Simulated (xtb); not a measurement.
The xtb input:
```
$ xtb mol.xyz --gfn 1 --chrg 1 --gbsa chcl3 --json

# file mol.xyz
22

C      3.27790449    -0.65878401    -0.14797488
C      2.41774014     0.44606311     0.19199550
C      1.25602984     0.34861045     1.00834560
C      0.27062355     0.08915205    -0.20998507
C     -1.16049125     0.16520136     0.33253252
C     -2.14559744    -0.15446643    -0.79515247
C     -3.57157510    -0.09230389    -0.25876775
H      2.94274901    -1.61649620     0.24357982
H      4.26082959    -0.42724700     0.28846558
H      3.48590244    -0.71398444    -1.21984346
H      2.64177690     1.40622676    -0.26336795
H      1.21970069    -0.50582601     1.67946187
H      0.95319400     1.26817544     1.50237319
H      0.38869201     0.83947392    -0.99259473
H      0.45664350    -0.89866102    -0.62901747
H     -1.36515437     1.16326665     0.72007792
H     -1.28828776    -0.55153607     1.14423538
H     -2.02750996     0.56441334    -1.60688440
H     -1.94758475    -1.15130467    -1.19123823
H     -3.80176570     0.89933724     0.12135135
H     -4.26703095    -0.32196232    -1.06197173
H     -3.71995989    -0.81471128     0.53941242
```

Q: What does this run give for the partial charges in atom order, total energy, HOMO-LUMO gap?

A: 
| Quantity | Result |
|---|---|
| partial charges in atom order | C1 -0.08, C2 0.18, C3 -0.03, C4 0.00, C5 -0.03, C6 -0.03, C7 -0.08, H8 0.09, H9 0.15, H10 0.12, H11 0.11, H12 0.09, H13 0.09, H14 0.07, H15 0.06, H16 0.05, H17 0.05, H18 0.04, H19 0.04, H20 0.04, H21 0.05, H22 0.04 |
| total energy | -22.4619 Eh |
| HOMO-LUMO gap | 2.29 eV |
